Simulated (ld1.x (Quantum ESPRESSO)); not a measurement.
**How hard is this Cr TM potential?**

* Element: chromium (Cr)
* Generator: ld1.x (Quantum ESPRESSO) 7.5
* Type: norm-conserving Troullier–Martins (Kleinman–Bylander form)
* Functional: PBE
* Relativity: scalar-relativistic
* Frozen core: [Ne]
* Valence charge: 14
* Reference configuration: 3s2 3p6 3d5 4s0 4p0 (charge +1)
* Partial waves: 3s (bound): rc 0.95 bohr; 3p (bound): rc 1.50 bohr; 3d (bound): rc 2.25 bohr
* Local potential: all-electron potential smoothed inside 1.05 bohr (lloc = -1)
* Core correction: Bessel-smoothed model core inside 0.45 bohr

The pseudo-atom Hamiltonian at the reference potential is diagonalised in spherical Bessel functions j_l(qr) that vanish at 20 bohr, with q² up to the cutoff. All-electron valence levels (Ry): 3s -5.9522, 4s -0.7315, 3p -3.8568, 4p -0.4410, 3d -0.7258.

How do the lowest levels (Ry) of each channel move with the cutoff, and are there ghosts?

| cutoff (Ry) | s #1 | s #2 | p #1 | p #2 | d #1 | d #2 | f #1 | Σ f·Δε (mRy) |
| --- | --- | --- | --- | --- | --- | --- | --- | --- |
| 8 | -5.3190 | -0.6724 | -2.0029 | -0.3215 | -0.2170 | -0.0766 | -0.0527 | 14934.1 |
| 21 | -5.4881 | -0.7050 | -3.4754 | -0.4149 | -0.3925 | -0.1255 | -0.0527 | 4883.5 |
| 50 | -5.8871 | -0.7308 | -3.8550 | -0.4415 | -0.7249 | -0.1538 | -0.0527 | 146.1 |
| 90 | -5.9327 | -0.7341 | -3.8567 | -0.4418 | -0.7257 | -0.1539 | -0.0527 | 40.5 |
| 180 | -5.9514 | -0.7363 | -3.8568 | -0.4418 | -0.7258 | -0.1539 | -0.0527 | 1.7 |
| 350 | -5.9523 | -0.7364 | -3.8568 | -0.4418 | -0.7258 | -0.1539 | -0.0527 | 0.0 |
| 400 | -5.9523 | -0.7364 | -3.8568 | -0.4418 | -0.7258 | -0.1539 | -0.0527 | 0.0 |

Result: no extra level below or beside the all-electron valence levels (s, p, d, f tested); 10 mRy is reached at 140 Ry and 1 mRy at 260 Ry.

Its largest configuration-test error is +378 meV.

The run behind this took 1.8 s (wall time) on one thread (processor not recorded).
